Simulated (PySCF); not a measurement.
PySCF input for CH9FOSi3, SMILES C[SiH2][SiH2]O[SiH2]F, PBE/def2-TZVP. Geometry: r2SCAN-D4/def2-SVP. The structure was generated by enumeration, and PubChem lists no compound with its InChIKey, so it may never have been made. Other conformers were not sampled.

```python
import numpy as np
from pyscf import gto, scf, dft, lo
from pyscf.data import radii
from pyscf.prop.polarizability import rks as pol

mol = gto.M(
    atom='''
    C     3.25628898    1.16304688   -0.30178093
    Si    1.56330149    0.40839145   -0.66400475
    Si    0.26287747    0.42409153    1.29670824
    O    -1.25281087   -0.24816119    1.03080359
    Si   -2.22978420   -0.83610961   -0.14678565
    F    -1.35942948   -0.93975404   -1.51926225
    H     3.16185154    2.20379082    0.04645956
    H     3.88231678    1.16631887   -1.20827295
    H     3.78933291    0.59092763    0.47402160
    H     0.85953230    1.19603940   -1.72344512
    H     1.71283858   -1.00101023   -1.14209905
    H     0.92952594   -0.35500524    2.38568578
    H     0.07606113    1.82209495    1.79736764
    H    -2.68471349   -2.20238979    0.20664123
    H    -3.35665387    0.09480098   -0.40159124
    ''',
    basis='def2-TZVP',
    charge=0,
    spin=0,
    max_memory=1600,
    verbose=4,
)
mf = dft.RKS(mol, xc='pbe').density_fit(auxbasis='def2-universal-jkfit')
mf.grids.level = 3
mf.conv_tol = 1e-10
mf.max_cycle = 100
mf.kernel()
mf.analyze()

# [left out here: the lines that compute and print the populations, bond orders, multipoles, ESP charges and polarizability]
```

Program output:

```
PySCF version 2.14.0

[INPUT] verbose = 4
[INPUT] num. atoms = 15
[INPUT] num. electrons = 74
[INPUT] charge = 0
[INPUT] spin (= nelec alpha-beta = 2S) = 0
[INPUT] symmetry False subgroup None
[INPUT] Mole.unit = angstrom
[INPUT] Symbol           X                Y                Z      unit          X                Y                Z       unit  Magmom
[INPUT]  1 C      3.256288980000   1.163046880000  -0.301780930000 AA    6.153494354639   2.197840073230  -0.570283307317 Bohr   0.0
[INPUT]  2 Si     1.563301490000   0.408391450000  -0.664004750000 AA    2.954211666224   0.771747992114  -1.254787122910 Bohr   0.0
[INPUT]  3 Si     0.262877470000   0.424091530000   1.296708240000 AA    0.496766422619   0.801416843448   2.450423437067 Bohr   0.0
[INPUT]  4 O     -1.252810870000  -0.248161190000   1.030803590000 AA   -2.367469430178  -0.468956683846   1.947936473318 Bohr   0.0
[INPUT]  5 Si    -2.229784200000  -0.836109610000  -0.146785650000 AA   -4.213681454882  -1.580018173017  -0.277384677516 Bohr   0.0
[INPUT]  6 F     -1.359429480000  -0.939754040000  -1.519262250000 AA   -2.568949402860  -1.775877760054  -2.870989563890 Bohr   0.0
[INPUT]  7 H      3.161851540000   2.203790820000   0.046459560000 AA    5.975033457134   4.164561085631   0.087795844268 Bohr   0.0
[INPUT]  8 H      3.882316780000   1.166318870000  -1.208272950000 AA    7.336515443003   2.204023238212  -2.283304959220 Bohr   0.0
[INPUT]  9 H      3.789332910000   0.590927630000   0.474021600000 AA    7.160801394701   1.116691380138   0.895771001128 Bohr   0.0
[INPUT] 10 H      0.859532300000   1.196039400000  -1.723445120000 AA    1.624280642217   2.260186900189  -3.256839267518 Bohr   0.0
[INPUT] 11 H      1.712838580000  -1.001010230000  -1.142099050000 AA    3.236795811789  -1.891635182588  -2.158254411626 Bohr   0.0
[INPUT] 12 H      0.929525940000  -0.355005240000   2.385685780000 AA    1.756549452279  -0.670862676385   4.508292743469 Bohr   0.0
[...]
pop of  0 C 3pz           0.00127
pop of  0 C 4px           0.00020
pop of  0 C 4py           0.00025
pop of  0 C 4pz           0.00043
pop of  0 C 3dxy          0.00050
pop of  0 C 3dyz          0.00070
pop of  0 C 3dz^2         0.00069
pop of  0 C 3dxz          0.00036
pop of  0 C 3dx2-y2       0.00053
pop of  0 C 4dxy          0.00020
pop of  0 C 4dyz          0.00010
pop of  0 C 4dz^2         0.00005
pop of  0 C 4dxz          0.00045
pop of  0 C 4dx2-y2       0.00032
pop of  0 C 4f-3          0.00050
pop of  0 C 4f-2          0.00027
pop of  0 C 4f-1          0.00011
pop of  0 C 4f+0          0.00009
pop of  0 C 4f+1          0.00070
pop of  0 C 4f+2          0.00043
pop of  0 C 4f+3          0.00003
pop of  1 Si 1s           1.99998
pop of  1 Si 2s           1.99956
pop of  1 Si 3s           1.10978
pop of  1 Si 4s           0.00245
pop of  1 Si 5s           0.00028
pop of  1 Si 2px          1.99978
pop of  1 Si 2py          1.99978
pop of  1 Si 2pz          1.99978
pop of  1 Si 3px          0.77162
pop of  1 Si 3py          0.85013
pop of  1 Si 3pz          0.88632
pop of  1 Si 4px          0.00544
pop of  1 Si 4py          0.00615
pop of  1 Si 4pz          0.00668
pop of  1 Si 5px          0.00082
pop of  1 Si 5py          0.00051
pop of  1 Si 5pz          0.00034
pop of  1 Si 6px          0.00010
pop of  1 Si 6py          0.00008
pop of  1 Si 6pz          0.00005
pop of  1 Si 3dxy         0.00369
pop of  1 Si 3dyz         0.00340
pop of  1 Si 3dz^2        0.00424
pop of  1 Si 3dxz         0.00761
pop of  1 Si 3dx2-y2      0.00554
pop of  1 Si 4dxy         0.00095
pop of  1 Si 4dyz         0.00169
pop of  1 Si 4dz^2        0.00092
pop of  1 Si 4dxz         0.00161
pop of  1 Si 4dx2-y2      0.00172
pop of  1 Si 4f-3         0.00054
pop of  1 Si 4f-2         0.00038
pop of  1 Si 4f-1         0.00020
pop of  1 Si 4f+0         0.00027
pop of  1 Si 4f+1         0.00083
pop of  1 Si 4f+2         0.00054
pop of  1 Si 4f+3         0.00014
pop of  2 Si 1s           1.99998
pop of  2 Si 2s           1.99957
pop of  2 Si 3s           1.08004
pop of  2 Si 4s           0.00309
pop of  2 Si 5s           0.00035
pop of  2 Si 2px          1.99978
pop of  2 Si 2py          1.99979
pop of  2 Si 2pz          1.99980
pop of  2 Si 3px          0.55498
pop of  2 Si 3py          0.80443
pop of  2 Si 3pz          0.89414
pop of  2 Si 4px          0.00778
pop of  2 Si 4py          0.00825
pop of  2 Si 4pz          0.00787
pop of  2 Si 5px          0.00173
pop of  2 Si 5py          0.00076
pop of  2 Si 5pz          0.00025
pop of  2 Si 6px          0.00015
pop of  2 Si 6py          0.00010
pop of  2 Si 6pz          0.00006
pop of  2 Si 3dxy         0.00856
pop of  2 Si 3dyz         0.00476
pop of  2 Si 3dz^2        0.00468
pop of  2 Si 3dxz         0.01404
pop of  2 Si 3dx2-y2      0.01160
pop of  2 Si 4dxy         0.00137
pop of  2 Si 4dyz         0.00187
pop of  2 Si 4dz^2        0.00126
pop of  2 Si 4dxz         0.00194
pop of  2 Si 4dx2-y2      0.00212
pop of  2 Si 4f-3         0.00053
pop of  2 Si 4f-2         0.00044
pop of  2 Si 4f-1         0.00014
pop of  2 Si 4f+0         0.00019
pop of  2 Si 4f+1         0.00085
pop of  2 Si 4f+2         0.00074
pop of  2 Si 4f+3         0.00019
pop of  3 O 1s            1.99993
pop of  3 O 2s            1.61732
pop of  3 O 3s            0.00106
pop of  3 O 4s            0.00098
pop of  3 O 5s            0.00012
pop of  3 O 2px           1.62007
pop of  3 O 2py           1.77905
pop of  3 O 2pz           1.74157
pop of  3 O 3px           0.00262
pop of  3 O 3py           0.00501
pop of  3 O 3pz           0.00436
pop of  3 O 4px           0.00151
pop of  3 O 4py           0.00074
pop of  3 O 4pz           0.00119
pop of  3 O 3dxy          0.00117
pop of  3 O 3dyz          0.00145
pop of  3 O 3dz^2         0.00173
pop of  3 O 3dxz          0.00187
pop of  3 O 3dx2-y2       0.00081
pop of  3 O 4dxy          0.00022
pop of  3 O 4dyz          0.00024
pop of  3 O 4dz^2         0.00026
pop of  3 O 4dxz          0.00026
pop of  3 O 4dx2-y2       0.00015
pop of  3 O 4f-3          0.00032
pop of  3 O 4f-2          0.00031
pop of  3 O 4f-1          0.00010
pop of  3 O 4f+0          0.00011
pop of  3 O 4f+1          0.00030
pop of  3 O 4f+2          0.00022
pop of  3 O 4f+3          0.00026
pop of  4 Si 1s           1.99998
pop of  4 Si 2s           1.99957
pop of  4 Si 3s           0.96315
pop of  4 Si 4s           0.00694
pop of  4 Si 5s           0.00051
pop of  4 Si 2px          1.99980
pop of  4 Si 2py          1.99981
pop of  4 Si 2pz          1.99979
pop of  4 Si 3px          0.59625
pop of  4 Si 3py          0.80803
pop of  4 Si 3pz          0.41148
pop of  4 Si 4px          0.01133
pop of  4 Si 4py          0.01311
pop of  4 Si 4pz          0.01233
pop of  4 Si 5px          0.00144
pop of  4 Si 5py          0.00084
pop of  4 Si 5pz          0.00263
pop of  4 Si 6px          0.00017
pop of  4 Si 6py          0.00011
pop of  4 Si 6pz          0.00023
pop of  4 Si 3dxy         0.01392
pop of  4 Si 3dyz         0.01407
pop of  4 Si 3dz^2        0.01535
pop of  4 Si 3dxz         0.00906
pop of  4 Si 3dx2-y2      0.01041
pop of  4 Si 4dxy         0.00256
pop of  4 Si 4dyz         0.00167
pop of  4 Si 4dz^2        0.00390
pop of  4 Si 4dxz         0.00329
pop of  4 Si 4dx2-y2      0.00137
pop of  4 Si 4f-3         0.00053
pop of  4 Si 4f-2         0.00059
pop of  4 Si 4f-1         0.00045
pop of  4 Si 4f+0         0.00080
pop of  4 Si 4f+1         0.00081
pop of  4 Si 4f+2         0.00023
pop of  4 Si 4f+3         0.00043
pop of  5 F 1s            1.99995
pop of  5 F 2s            1.85125
pop of  5 F 3s            0.00223
pop of  5 F 4s            0.00046
pop of  5 F 5s            0.00006
pop of  5 F 2px           1.86989
pop of  5 F 2py           1.92558
pop of  5 F 2pz           1.82011
pop of  5 F 3px           0.00192
pop of  5 F 3py           0.00255
pop of  5 F 3pz           0.00083
pop of  5 F 4px           0.00039
pop of  5 F 4py           0.00011
pop of  5 F 4pz           0.00084
pop of  5 F 3dxy          0.00052
pop of  5 F 3dyz          0.00130
pop of  5 F 3dz^2         0.00246
pop of  5 F 3dxz          0.00302
pop of  5 F 3dx2-y2       0.00065
pop of  5 F 4dxy          0.00009
pop of  5 F 4dyz          0.00022
pop of  5 F 4dz^2         0.00043
pop of  5 F 4dxz          0.00058
pop of  5 F 4dx2-y2       0.00012
pop of  5 F 4f-3          0.00001
pop of  5 F 4f-2          0.00003
pop of  5 F 4f-1          0.00003
pop of  5 F 4f+0          0.00005
pop of  5 F 4f+1          0.00011
pop of  5 F 4f+2          0.00005
pop of  5 F 4f+3          0.00001
pop of  6 H 1s            0.86082
pop of  6 H 2s            0.00369
pop of  6 H 3s            0.00237
pop of  6 H 2px           0.00012
pop of  6 H 2py           0.00047
pop of  6 H 2pz           0.00008
pop of  7 H 1s            0.85684
pop of  7 H 2s            0.00386
pop of  7 H 3s            0.00239
pop of  7 H 2px           0.00027
pop of  7 H 2py           0.00005
pop of  7 H 2pz           0.00034
pop of  8 H 1s            0.86078
pop of  8 H 2s            0.00369
pop of  8 H 3s            0.00237
pop of  8 H 2px           0.00023
pop of  8 H 2py           0.00018
pop of  8 H 2pz           0.00026
pop of  9 H 1s            1.06367
pop of  9 H 2s            0.00303
pop of  9 H 3s            0.00049
pop of  9 H 2px           0.00067
pop of  9 H 2py           0.00079
pop of  9 H 2pz           0.00148
pop of  10 H 1s           1.06310
pop of  10 H 2s           0.00306
pop of  10 H 3s           0.00048
pop of  10 H 2px          0.00009
pop of  10 H 2py          0.00253
pop of  10 H 2pz          0.00033
pop of  11 H 1s           1.08215
pop of  11 H 2s           0.00340
pop of  11 H 3s           0.00089
pop of  11 H 2px          0.00064
pop of  11 H 2py          0.00116
pop of  11 H 2pz          0.00191
pop of  12 H 1s           1.08390
pop of  12 H 2s           0.00338
pop of  12 H 3s           0.00093
pop of  12 H 2px          0.00032
pop of  12 H 2py          0.00297
pop of  12 H 2pz          0.00043
pop of  13 H 1s           1.10361
pop of  13 H 2s           0.00428
pop of  13 H 3s           0.00127
pop of  13 H 2px          0.00039
pop of  13 H 2py          0.00429
pop of  13 H 2pz          0.00059
pop of  14 H 1s           1.10618
pop of  14 H 2s           0.00422
pop of  14 H 3s           0.00133
pop of  14 H 2px          0.00256
pop of  14 H 2py          0.00227
pop of  14 H 2pz          0.00047
 [note: PySCF takes these on meta-Lowdin orbitals]
 ** Mulliken atomic charges  **
charge of    0C =     -0.57772
charge of    1Si =      0.32608
charge of    2Si =      0.58180
charge of    3O =     -0.78533
charge of    4Si =      1.09308
charge of    5F =     -0.48582
charge of    6H =      0.13245
charge of    7H =      0.13625
charge of    8H =      0.13249
charge of    9H =     -0.07013
charge of   10H =     -0.06959
charge of   11H =     -0.09015
charge of   12H =     -0.09194
charge of   13H =     -0.11444
charge of   14H =     -0.11702
Dipole moment(X, Y, Z, Debye):  0.53087,  0.43942,  0.58581
Mulliken charges [-0.4734  0.0823  0.2457 -0.3125  0.4933 -0.2855  0.1392  0.1422  0.1393
 -0.0156 -0.0151 -0.0317 -0.0332 -0.0362 -0.0389] spin [0. 0. 0. 0. 0. 0. 0. 0. 0. 0. 0. 0. 0. 0. 0.]
lowdin charges [-0.4792  0.1308  0.0776  0.0097  0.044   0.0088  0.1317  0.1327  0.1317
 -0.0184 -0.0183 -0.0309 -0.0315 -0.0439 -0.0449] spin [0. 0. 0. 0. 0. 0. 0. 0. 0. 0. 0. 0. 0. 0. 0.]
meta_lowdin charges [-0.5777  0.3261  0.5818 -0.7853  1.0931 -0.4858  0.1324  0.1363  0.1325
 -0.0701 -0.0696 -0.0901 -0.0919 -0.1144 -0.117 ] spin [0. 0. 0. 0. 0. 0. 0. 0. 0. 0. 0. 0. 0. 0. 0.]
IAO charges [-0.7117  0.4191  0.6745 -0.8413  1.2342 -0.52    0.1608  0.1644  0.1608
 -0.0953 -0.0947 -0.1204 -0.1225 -0.1525 -0.1555] spin [0. 0. 0. 0. 0. 0. 0. 0. 0. 0. 0. 0. 0. 0. 0.]
bond order C1-Si2: Mayer 0.995, Wiberg (Lowdin) 1.262
bond order Si2-Si3: Mayer 0.947, Wiberg (Lowdin) 1.094
bond order Si3-O4: Mayer 1.123, Wiberg (Lowdin) 1.522
bond order Si3-Si5: Mayer 0.070, Wiberg (Lowdin) 0.203
bond order O4-Si5: Mayer 1.237, Wiberg (Lowdin) 1.653
bond order Si5-F6: Mayer 1.119, Wiberg (Lowdin) 1.716
bond order C1-H7: Mayer 0.945, Wiberg (Lowdin) 0.903
bond order C1-H8: Mayer 0.943, Wiberg (Lowdin) 0.900
bond order C1-H9: Mayer 0.945, Wiberg (Lowdin) 0.903
bond order Si2-H10: Mayer 0.933, Wiberg (Lowdin) 0.916
bond order Si2-H11: Mayer 0.934, Wiberg (Lowdin) 0.917
bond order Si3-H12: Mayer 0.916, Wiberg (Lowdin) 0.932
bond order Si3-H13: Mayer 0.914, Wiberg (Lowdin) 0.932
bond order Si5-H14: Mayer 0.925, Wiberg (Lowdin) 0.945
bond order Si5-H15: Mayer 0.923, Wiberg (Lowdin) 0.945
dipole / D [0.5309 0.4394 0.5858] traceless quadrupole (Buckingham) / D A [[ 7.0984  2.8827 -0.3232]
 [ 2.8827 -0.8176 -1.4083]
 [-0.3232 -1.4083 -6.2808]]
ESP charges [-0.783   0.4257  0.2844 -0.339   0.5411 -0.2719  0.2027  0.2141  0.2001
 -0.0933 -0.0927 -0.072  -0.0748 -0.0691 -0.0723]
Isotropic polarizability 97.5684886864
Polarizability anisotropy 20.8555084919
 [note: both in bohr^3. PySCF takes this anisotropy from the diagonal elements only, so it depends on the axes; with the off-diagonal elements (xy 9.17, xz -3.42, yz 1.15) the true, rotation-invariant anisotropy is larger]
```

The calculation finished and met its thresholds.

Cost: around 2.1 core-minutes (rough).
